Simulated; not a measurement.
All-electron atom: Sg+ in [Rn] 5f14 6d(up 1.5, down 1.5) 7s2 (fractional occupations, a model configuration). Method: non-relativistic Kohn-Sham, PBE, spin-polarised, spherical densities, point nucleus; relativity is left out, which matters for an element this heavy; computed with a radial shooting solver on a logarithmic mesh with Libxc functionals.

Radial electron density D(r) = 4 pi r^2 rho(r):

```
   r/bohr * D(r) (the largest magnitude, 204, reaches the edge; | marks zero)
 0.001688 |     *
 0.002324 |         *
 0.003201 |              *
 0.004408 |                     *
 0.006022 |                             *
 0.008294 |                                   *
  0.01142 |                                    *
  0.01573 |                                  *
  0.02166 |                                   *
  0.02983 |                                            *
  0.04075 |                                                     *
  0.05612 |                                                  *
  0.07728 |                                                *
   0.1064 |                                                      *
   0.1466 |                                             *
   0.2002 |                                       *
   0.2757 |                                        *
   0.3797 |                   *
   0.5229 |                *
   0.7202 |             *
   0.9839 |      *
    1.355 |   *
    1.866 | *
     2.57 |*
    3.539 *
    4.834 *
    6.657 *
    9.168 *
```

D(r) has 5 maxima, at r = 0.0108, 0.0441, 0.109, 0.243, 0.580 bohr, and minima at 0.0179, 0.0708, 0.185, 0.453 bohr, inside which lie 1.88, 11.38, 31.70, 61.93 electrons.

The run behind this took 0.38 s (wall time) on one thread (processor not recorded).
